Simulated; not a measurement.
Results of a calculation; reference values are marked as such.
Species: I7+. Configuration: [Kr] 4d9.5 5s0.5 (fractional occupations, a model configuration). Level of theory: Dirac Kohn-Sham, PBE, spin-unpolarised, spherical densities, finite nucleus; open shells are shared between the two j in proportion to 2j + 1; Fermi nuclear charge, rms radius 4.75 fm (a radial shooting solver on a logarithmic mesh with Libxc functionals).

Normalised radial functions P(r) = r R(r) (large component), r in bohr:

```
   r/bohr * 4s1/2, o 4p3/2 (the largest magnitude, 1.35, reaches the edge; | marks zero, & curves that meet)
 0.002865                             o  *
 0.004343                             o   *
 0.006584                             |o   *
 0.009981                             |o    *
  0.01501                             | o   *
  0.02275                             |   &
  0.03449                             *      o
  0.05228                      *      |         o
  0.07925                   *         |       o
   0.1192                         *   |o
   0.1807                  o          |          *
   0.2739                o            |             *
   0.4151                      *      |    o
   0.6293  *                          |                        o
   0.9464         *                   |                    o
    1.435                        *    |      o
    2.175                             *o
    3.297                             &
    4.997                             &
```

4s1/2: eigenvalue -275.04 eV, 3 radial nodes at r = 0.0339, 0.135, 0.372 bohr, <r> = 0.735 bohr, 90 % of the charge inside 1.06 bohr. 4p3/2: eigenvalue -218.24 eV, 2 radial nodes at r = 0.122, 0.378 bohr, <r> = 0.792 bohr, 90 % of the charge inside 1.15 bohr.

The run behind this took 0.17 s of wall time on one thread (processor not recorded).
